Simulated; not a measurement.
Reactions of CH7NO2Si (`N[SiH2]OCO`).

Isolated molecules relaxed with PBE0-D4/def2-TZVP; ΔE leaves out vibrations. CCSD(T)/CBS adds triple-zeta CCSD(T) − MP2 to the extrapolated MP2 energy (def2 sets, frozen cores). This one scheme is used for every species. Functionals use def2-TZVPP. Open shells (•) are unrestricted, without spin–orbit coupling. Elements past krypton have def2 core potentials. For Te outer-core shells are correlated without core-valence functions, which leaves a few kJ/mol of doubt a bond. One conformer a species, not always the lowest.

```
                                                 reaction  PBE0-D4 (eV)  r2SCAN-D4 (eV)  B2PLYP (eV)  HF/CBS(def2) (eV)
                  `N[SiH2]OCO` + H₂S → `OCO[SiH2]S` + NH₃         -0.13           -0.11        -0.03               0.09
             `N[SiH2]OCO` + H₂Te → `N[SiH2][TeH]` + `OCO`          0.26            0.36         0.43               0.56
               `N[SiH2]OCO` + CH₃OH → `CO[SiH2]N` + `OCO`         -0.08           -0.08        -0.08              -0.07
                            `N[SiH2]OCO` → `OC(O)N[SiH3]`          1.32            1.38         1.44               1.50
                 `N[SiH2]OCO` → `[CH2]O`• + `N[SiH2][O]`•          4.28            4.10         4.28               2.91
                  `N[SiH2]OCO` + H₂O → `OCO[SiH2]O` + NH₃         -0.49           -0.54        -0.54              -0.56
              `N[SiH2]OCO` + CH₃NH₂ → `CN[SiH2]N` + `OCO`          0.37            0.42         0.43               0.49
`N[SiH2]OCO` + `N[SiH](O)O` → `N[SiH2]O[SiH](N)O` + `OCO`         -0.30           -0.29        -0.24              -0.24
```

**Question.** Give the CCSD(T)/CBS values in the same order. (Best estimate.)

**Answer.** The program gave: -0.08, 0.37, -0.07, 1.42, 4.54, -0.50, 0.42, -0.28 eV.

Largest T1 diagnostic: 0.018, for `N[SiH2][O]`•.

Wall times of runs on species here (3 to 14 atoms): PBE0-D4/def2-TZVPP single point (18 runs), 0.2 to 6 s each on 2 to 4 threads, plus one NVIDIA H100 GPU for one of the runs; PBE0-D4/def2-TZVP vibrational analysis (11 runs), 0.8 s to 1.7 min each on 2 to 4 threads. They ran on various AMD EPYC and Arm Neoverse processors (where recorded). Some hosts and some GPUs were shared with other jobs. The program was a development build.
